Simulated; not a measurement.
`C[SiH](N)S` and `C[SiH](S)N[SiH3]` differ in one atom or group.

PBE0-D4/def2-TZVP geometries, multiplicity 1. Each molecule was computed in one conformer, which needn't be the lowest.

```csv
property,`C[SiH](N)S`
HOMO–LUMO gap (PBE0/def2-TZVPP) / eV,7.69
HOMO–LUMO gap (B3LYP/def2-TZVPP) / eV,7.16
size of the dipole moment (B3LYP/def2-TZVPP) / D,1.85
HOMO energy (PBE0/def2-TZVPP) / eV,-7.11
size of the dipole moment (PBE/def2-TZVPP) / D,1.81
HOMO energy (B3LYP/def2-TZVPP) / eV,-6.88
```

**Question.** What does the change do to each property? (Best estimate.)

**Answer.** Computed: 
```tsv
property	`C[SiH](S)N[SiH3]`	shift
HOMO–LUMO gap (PBE0/def2-TZVPP) / eV	7.45	-0.24
HOMO–LUMO gap (B3LYP/def2-TZVPP) / eV	6.98	-0.18
size of the dipole moment (B3LYP/def2-TZVPP) / D	1.07	-0.78
HOMO energy (PBE0/def2-TZVPP) / eV	-7.25	-0.14
size of the dipole moment (PBE/def2-TZVPP) / D	1.04	-0.77
HOMO energy (B3LYP/def2-TZVPP) / eV	-7.01	-0.13
```

With PBE0 the HOMO falls by 0.14 eV and the LUMO falls by 0.37 eV, so the gap narrows by about 0.23 eV. PBE moves the HOMO by -0.15 eV and ωB97M-V by -0.14 eV. Dipoles are sizes alone; their direction can turn.

B3LYP here is the variant with VWN-RPA as its local correlation; programs differ in this.

Positive LUMOs are unbound, so they and the gaps depend on the basis.

Wall-clock times of runs on species here (11 to 14 atoms): PBE0-D4/def2-TZVPP single point (2 runs), 2.1 to 2.6 s each on 2 to 4 threads, plus one NVIDIA H100 GPU for one of the runs; PBE0-D4/def2-TZVP relaxation (2 runs), 23 to 82 s each on 2 to 4 threads, plus one NVIDIA H100 GPU for one of the runs. They ran on AMD EPYC 7R13 or Arm Neoverse V2. The hosts and some GPUs were shared, so the times are rough. The program was a development build.
